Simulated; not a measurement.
## Match the barriers

Saddle point of CH3BClFO, singlet (CH₃BClFO ([CH3][O][B]([F])[Cl]) → CH₂BClO ([Cl][B]1[CH2][O]1) + HF; bonds formed: B1–C4, F2–H5; bonds broken: B1–F2, C4–H5), PBE0-D4/def2-TZVP structure:

```
atom    x (Å)    y (Å)    z (Å)
  B1  -0.0034  -0.7817  -0.0135
  F2   0.0317  -0.4352  -1.6723
  O3  -1.1017  -0.3318   0.6235
  C4  -0.1108   0.7450   0.4643
  H5   0.3262   0.3681  -1.0046
 Cl6   0.9984  -2.1788   0.2623
  H7  -0.5473   1.6075  -0.0427
  H8   0.4069   1.0069   1.3829
```

Program: an electronic-structure code. Basis: def2-TZVPP, with def2-QZVPP for the basis limit. Cores are frozen in the correlated methods. Extrapolation: Hartree–Fock as exp(−7.88 √X), correlation as X^−2.97. Four methods, as single points on the PBE0-D4 structures, gave these electronic barriers from the start structure: 81.41, 88.01, 101.28, 115.28 kcal/mol.

Q: The methods were, in alphabetical order, BHLYP-D4, HF, PBE-D4, PBE0-D4. Which gave which? (Judge from chemistry; the calculation decides.)

A: The calculation gives: PBE-D4 81.41; PBE0-D4 88.01; BHLYP-D4 101.28; HF 115.28 kcal/mol. For comparison, CCSD(T) at an estimated basis limit (MP2 extrapolated from triple and quadruple zeta, plus CCSD(T) − MP2 in triple zeta) gives 93.16 kcal/mol.

No T1 diagnostic of these runs exceeds 0.013.

Labels in which every atom is bracketed show which atoms are joined, not bond orders.

For scale, one of the runs: CCSD(T)/def2-TZVPP, 208 basis functions (an equivalent command: `dft run in.yaml --threads 4`). Hardware: 4 CPU threads, shared host. Wall time 55 s; peak host memory 3 GiB.
